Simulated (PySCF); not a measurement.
Ligands exchanged one at a time, Si C2H5-I. All species are isolated molecules in the gas phase. One relaxed conformer stands for each flexible species; it need not be the lowest. Strings in code marks are SMILES.

The S1–T1 gap (TDA) from two functionals at the same geometries (B3LYP-D3(BJ)/def2-SVP), both in PySCF: PBE-D3(BJ)/def2-TZVP and M06-2X/def2-TZVP. Excitations are Tamm–Dancoff values on a coarser integration grid, without spin–orbit coupling, which in iodides mixes singlets and triplets and can shift levels by as much as these gaps. The basis has no diffuse functions, so Rydberg states are missing or too high.

```csv
species,PBE-D3(BJ)/def2-TZVP (eV)
1 of 4 C2H5 replaced by I,0.41
"2 of 4 C2H5 replaced by I (`CC[Si](I)(I)CC` (C–C–Si–I torsion -59°, I–Si–C–C torsion 59°))",0.51
3 of 4 C2H5 replaced by I (`CC[Si](I)(I)I` (C–C–Si–I torsion 180°)),0.26
```

Task: What does M06-2X/def2-TZVP give for each?

Result: 
- 1 of 4 C2H5 replaced by I: 0.37
- 2 of 4 C2H5 replaced by I (`CC[Si](I)(I)CC` (C–C–Si–I torsion -59°, I–Si–C–C torsion 59°)): 0.48
- 3 of 4 C2H5 replaced by I (`CC[Si](I)(I)I` (C–C–Si–I torsion 180°)): 0.31
Over these rows, drawn at random from the members with no instability flagged (it was tested for open shells, ions and some series alone), PBE minus M06-2X: mean +0.01 eV, from -0.05 eV to +0.04 eV.
